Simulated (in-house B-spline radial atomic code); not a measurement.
Radial electron density of Lr IV (Lr3+), [Kr] 4d10 4f14 5s2 (5p1/2)1 (5p3/2)4 5d10 5f14 6s2 6p6 7s1. Level of theory: Dirac-Kohn-Sham PBE, spherical fractional occupations, Fermi nucleus of rms radius 5.94651 fm; calculated with a B-spline radial code for spherical atoms.

Columns: r (bohr), 4πr²n(r) (electrons per bohr), bar.

```
0.000194    5.083 #
0.000244     7.11 ##
0.000308    9.864 ##
0.000387    13.43 ###
0.000487    18.15 ####
0.000613    24.29 #####
0.000772    32.19 #######
0.000971    42.13 #########
 0.00122    54.39 ############
 0.00154    69.52 ###############
 0.00194    87.07 ###################
 0.00244    106.5 #######################
 0.00307    126.9 ###########################
 0.00386    146.1 ################################
 0.00486    161.9 ###################################
 0.00611      171 #####################################
 0.00769    171.6 #####################################
 0.00968    164.2 ####################################
  0.0122    153.4 #################################
  0.0153    147.8 ################################
  0.0193    155.6 ##################################
  0.0243    177.3 ######################################
  0.0306    199.6 ###########################################
  0.0385    203.2 ############################################
  0.0484    184.2 ########################################
  0.0609    167.7 ####################################
  0.0767    180.7 #######################################
  0.0965    203.5 ############################################
   0.121    188.4 #########################################
   0.153    145.1 ###############################
   0.192    138.6 ##############################
   0.242      155 ##################################
   0.305    126.2 ###########################
   0.383    74.42 ################
   0.483    55.62 ############
   0.607    55.27 ############
   0.764    44.49 ##########
   0.962    29.75 ######
    1.21    18.45 ####
    1.52    9.827 ##
    1.92    4.069 #
    2.41    1.518 
    3.04   0.5724 
    3.82   0.1885 
    4.81  0.03699 
    6.05  0.00335 
    7.62 0.0001123 
    9.59 1.107e-06
```

On this grid the curve has 4 maxima, near 0.00769, 0.0385, 0.0965, 0.242 bohr.

The 5p3/2 radial function P(r) = rR(r), positive near the nucleus, with its small component Q(r) (sign convention: Q ≈ (P' + κP/r)/2c):

```csv
r (bohr),P,Q
0.000613,0.002034,-0.0003979
0.000971,0.004681,-0.0009175
0.00154,0.01067,-0.002098
0.00244,0.02387,-0.004711
0.00386,0.05174,-0.01029
0.00611,0.1072,-0.0216
0.00968,0.2064,-0.04259
0.0153,0.3484,-0.07556
0.0243,0.4665,-0.1135
0.0385,0.3569,-0.1247
0.0609,-0.1628,-0.06523
0.0965,-0.642,0.04342
0.153,0.01132,0.06295
0.242,0.9093,-0.02801
0.383,-0.3485,-0.03462
0.607,-1.531,0.0195
0.962,-0.6761,0.01364
1.52,-0.07183,0.001483
```

Time and hardware: the calculation behind this took 1.7 s (wall time) on one thread (processor not recorded).
